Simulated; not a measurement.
## Cost against result

The pair of CO (SMILES [C-]#[O+], atoms 1–2) and Si₂H₆ (SMILES [SiH3][SiH3], atoms 3–10), both closed shells, in one local arrangement (a lower one may exist), relaxed at PBE0-D4/def2-TZVP:

C1  (0.104, -0.678, -3.625)
O2  (0.621, -0.193, -2.754)
Si3  (-1.054, 0.769, 0.744)
Si4  (0.875, -0.550, 0.844)
H5  (-0.838, 2.049, 1.470)
H6  (-1.408, 1.077, -0.667)
H7  (-2.196, 0.053, 1.374)
H8  (1.197, -0.867, 2.262)
H9  (2.031, 0.167, 0.242)
H10  (0.668, -1.827, 0.109)
(Å)

Interaction energies are counterpoise-corrected; the time is that of the whole pair.

Program: an electronic-structure code. Basis: as named in each row. Cores are frozen in the correlated methods. B3LYP uses VWN-RPA correlation. Extrapolation: Hartree–Fock as exp(−7.88 √X), correlation as X^−2.97.

Times are rough, for one single point on 4 threads of a shared host (Arm Neoverse V2).

The estimate by CCSD(T) at an estimated basis limit (MP2 extrapolated from triple and quadruple zeta, plus CCSD(T) − MP2 in triple zeta) is -0.031 eV.

```json
{"method": "HF", "basis": "STO-3G", "time (s)": "under 1", "interaction energy (eV)": "0.004", "method less estimate": "0.035"}
{"method": "PBE-D4", "basis": "STO-3G", "time (s)": "under 1", "interaction energy (eV)": "-0.028", "method less estimate": "0.003"}
{"method": "SPW92", "basis": "def2-SVP", "time (s)": "under 1", "interaction energy (eV)": "-0.039", "method less estimate": "-0.009"}
{"method": "B3LYP-D4", "basis": "6-31G", "time (s)": "under 1", "interaction energy (eV)": "-0.028", "method less estimate": "0.003"}
{"method": "PBE-D4", "basis": "def2-SVP", "time (s)": "under 1", "interaction energy (eV)": "-0.032", "method less estimate": "-0.001"}
{"method": "PBE0-D4", "basis": "def2-SVP", "time (s)": "under 1", "interaction energy (eV)": "-0.031", "method less estimate": "0.000"}
{"method": "CCSD(T)", "basis": "def2-SVP", "time (s)": "2", "interaction energy (eV)": "-0.005", "method less estimate": "0.026"}
{"method": "PBE-D4", "basis": "def2-TZVPPD", "time (s)": "2", "interaction energy (eV)": "-0.033", "method less estimate": "-0.002"}
{"method": "revPBE-D4", "basis": "def2-TZVPPD", "time (s)": "2", "interaction energy (eV)": "-0.010", "method less estimate": "0.021"}
{"method": "BLYP-D4", "basis": "def2-TZVPPD", "time (s)": "2", "interaction energy (eV)": "-0.012", "method less estimate": "0.019"}
{"method": "PBE0-D4", "basis": "def2-TZVPPD", "time (s)": "3", "interaction energy (eV)": "-0.032", "method less estimate": "-0.001"}
{"method": "B3LYP-D4", "basis": "def2-TZVPPD", "time (s)": "3", "interaction energy (eV)": "-0.023", "method less estimate": "0.008"}
{"method": "wB97M-V", "basis": "def2-SVP", "time (s)": "3", "interaction energy (eV)": "-0.032", "method less estimate": "-0.001"}
{"method": "HSE06-D4", "basis": "def2-TZVPPD", "time (s)": "3", "interaction energy (eV)": "-0.032", "method less estimate": "-0.001"}
{"method": "r2SCAN-D4", "basis": "def2-TZVPPD", "time (s)": "4", "interaction energy (eV)": "-0.027", "method less estimate": "0.004"}
{"method": "B2PLYP", "basis": "def2-TZVPPD", "time (s)": "6", "interaction energy (eV)": "-0.001", "method less estimate": "0.030"}
{"method": "wB97X-V", "basis": "def2-TZVPPD", "time (s)": "8", "interaction energy (eV)": "-0.034", "method less estimate": "-0.003"}
{"method": "B97M-V", "basis": "def2-TZVPPD", "time (s)": "8", "interaction energy (eV)": "-0.030", "method less estimate": "0.001"}
{"method": "wB97M-V", "basis": "def2-TZVPPD", "time (s)": "10", "interaction energy (eV)": "-0.031", "method less estimate": "0.000"}
{"method": "MP2", "basis": "def2-QZVPPD", "time (s)": "19", "interaction energy (eV)": "-0.030", "method less estimate": "0.001"}
{"method": "CCSD(T)", "basis": "def2-TZVPPD", "time (s)": "120", "interaction energy (eV)": "-0.026", "method less estimate": "0.004"}
```

No T1 diagnostic of these runs exceeds 0.020.
